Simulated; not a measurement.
Reactions of `O[SiH2]O[SiH](Cl)Cl`.

Calculated with an electronic-structure code (gas phase, PBE0-D4/def2-TZVP geometries, no zero-point term in ΔE). CCSD(T)/CBS is the MP2 limit (def2-TZVPP, def2-QZVPP) plus CCSD(T) − MP2 in def2-TZVPP, frozen cores. This one scheme is used for every species. DFT in def2-TZVPP. B3LYP here is the variant with VWN-RPA as its local correlation; programs differ in this. No spin–orbit coupling; open shells (•) take unrestricted orbitals. For Ge outer-core shells are correlated without core-valence functions, which leaves a few kJ/mol of doubt a bond. Scalar relativity is left out up to krypton. Each species was taken in one conformer, which may not be the lowest.

```json
{"reaction": "`O[SiH2]O[SiH](Cl)Cl` + `OC(O)[SiH3]` → `O[SiH2]C(O)O` + `[SiH3]O[SiH](Cl)Cl`", "ωB97M-V (eV)": "0.18", "B3LYP-D4 (eV)": "0.18", "r2SCAN-D4 (eV)": "0.19", "CCSD(T)/CBS(def2) (eV)": "0.18"}
{"reaction": "`O[SiH2]O[SiH](Cl)Cl` + `Cl[SiH2][NH][GeH2][Cl]` → `[Cl][GeH2][NH][SiH](Cl)Cl` + `O[SiH2]O[SiH2]Cl`", "ωB97M-V (eV)": "0.03", "B3LYP-D4 (eV)": "0.03", "r2SCAN-D4 (eV)": "0.04", "CCSD(T)/CBS(def2) (eV)": "0.03"}
{"reaction": "`O[SiH2]O[SiH](Cl)Cl` + H₂ → `Cl[SiH2]Cl` + `O[SiH2]O`", "ωB97M-V (eV)": "1.13", "B3LYP-D4 (eV)": "1.17", "r2SCAN-D4 (eV)": "1.17", "CCSD(T)/CBS(def2) (eV)": "1.15"}
{"reaction": "`O[SiH2]O[SiH](Cl)Cl` + `C#C[SiH](F)F` → `C#C[SiH](Cl)Cl` + `O[SiH2]O[SiH](F)F`", "ωB97M-V (eV)": "-0.05", "B3LYP-D4 (eV)": "-0.05", "r2SCAN-D4 (eV)": "-0.06", "CCSD(T)/CBS(def2) (eV)": "-0.07"}
{"reaction": "`O[SiH2]O[SiH](Cl)Cl` + `[SiH3]CO[SiH2]Cl` → `Cl[SiH2]O[SiH](Cl)Cl` + `O[SiH2]OC[SiH3]`", "ωB97M-V (eV)": "0.15", "B3LYP-D4 (eV)": "0.13", "r2SCAN-D4 (eV)": "0.14", "CCSD(T)/CBS(def2) (eV)": "0.14"}
{"reaction": "`O[SiH2]O[SiH](Cl)Cl` → `[O][SiH](Cl)Cl`• + `O[SiH2]`•", "ωB97M-V (eV)": "6.26", "B3LYP-D4 (eV)": "6.01", "r2SCAN-D4 (eV)": "5.92", "CCSD(T)/CBS(def2) (eV)": "6.38"}
{"reaction": "`O[SiH2]O[SiH](Cl)Cl` + CH₃OH → `O[SiH2]O` + `CO[SiH](Cl)Cl`", "ωB97M-V (eV)": "0.10", "B3LYP-D4 (eV)": "0.13", "r2SCAN-D4 (eV)": "0.10", "CCSD(T)/CBS(def2) (eV)": "0.12"}
{"reaction": "`O[SiH2]O[SiH](Cl)Cl` → `O[SiH](Cl)Cl` + `O[SiH]`", "ωB97M-V (eV)": "3.17", "B3LYP-D4 (eV)": "3.20", "r2SCAN-D4 (eV)": "3.38", "CCSD(T)/CBS(def2) (eV)": "3.26"}
{"reaction": "`O[SiH2]O[SiH](Cl)Cl` + `C[Si]Cl` → `Cl[SiH2]O[SiH](Cl)Cl` + `C[Si]O`", "ωB97M-V (eV)": "0.08", "B3LYP-D4 (eV)": "0.09", "r2SCAN-D4 (eV)": "0.09", "CCSD(T)/CBS(def2) (eV)": "0.08"}
{"reaction": "`O[SiH2]O[SiH](Cl)Cl` + `O[SiH2][GeH3]` → `O[SiH2][SiH2]O` + `Cl[SiH](Cl)[O][GeH3]`", "ωB97M-V (eV)": "1.17", "B3LYP-D4 (eV)": "1.14", "r2SCAN-D4 (eV)": "1.16", "CCSD(T)/CBS(def2) (eV)": "1.18"}
```

Largest T1 diagnostic: 0.016, for `O[SiH]`.

Wall times of runs on species here (2 to 13 atoms): PBE0-D4/def2-TZVPP single point (27 runs), 0.05 to 19 s each on 2 to 4 threads, plus one NVIDIA H100 GPU for 4 of the runs; B97M-V/def2-TZVPP single point (19 runs), 0.15 to 51 s each on 2 to 4 threads; MP2/def2-QZVPP single point (21 runs), 4 to 57 s each on 2 to 4 threads, plus one NVIDIA H100 GPU for 4 of the runs; PBE0-D4/def2-TZVP vibrational analysis (18 runs), 0.15 s to 4.8 min each on 2 to 4 threads. They ran on various AMD EPYC, Arm Neoverse and Intel Xeon processors (where recorded). Some hosts and some GPUs were shared, so the times are rough. The program was a development build.
